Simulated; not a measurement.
CH5BOSSi (`[SiH3]OBC=S`). Charge 0, multiplicity 1.

```
atom   x (Å)   y (Å)   z (Å)
 Si1  -0.792   1.738   0.347
  O2  -0.171   0.371  -0.364
  B3   0.345  -0.761   0.154
  C4   0.849  -1.868  -0.840
  S5   1.494  -3.255  -0.327
  H6   0.020   2.891  -0.108
  H7  -0.737   1.613   1.825
  H8  -2.192   1.888  -0.111
  H9   0.423  -0.927   1.340
 H10   0.761  -1.691  -1.916
```

(1) List the harmonic frequencies (cm⁻¹, unscaled) at PBE0-D4/def2-TZVP. (Best estimate.)

(2) Is this a minimum?

(3) Give the ideal-gas thermochemistry at 298.15 K and 1 bar (rigid rotor, harmonic oscillator; point group Cs, symmetry number 1).

Results:

(1) Computed: 18, 86, 105, 127, 279, 316, 707, 713, 734, 818, 930, 950, 954, 963, 976, 1097, 1139, 1285, 1421, 2239, 2254, 2256, 2601, 3077.

(2) Yes, all 24 modes are real.

(3) Zero-point energy 155.8 kJ/mol; H(298) − E = 177.8 kJ/mol; entropy 370.5 J/(mol·K), of which translation 166.8, rotation 113.2, vibration 90.6; G(298) − E = 67.3 kJ/mol. Modes under 100 cm⁻¹ are hindered rotations or soft bends, so the harmonic entropy is rough.

Wall times of runs on this molecule (10 atoms): PBE0-D4/def2-TZVP vibrational analysis, 68 s; PBE0-D4/def2-TZVP relaxation, 1.7 min. They ran on 4 threads of Intel Xeon 6975P-C. The hosts were shared with other jobs. The program was a development build.
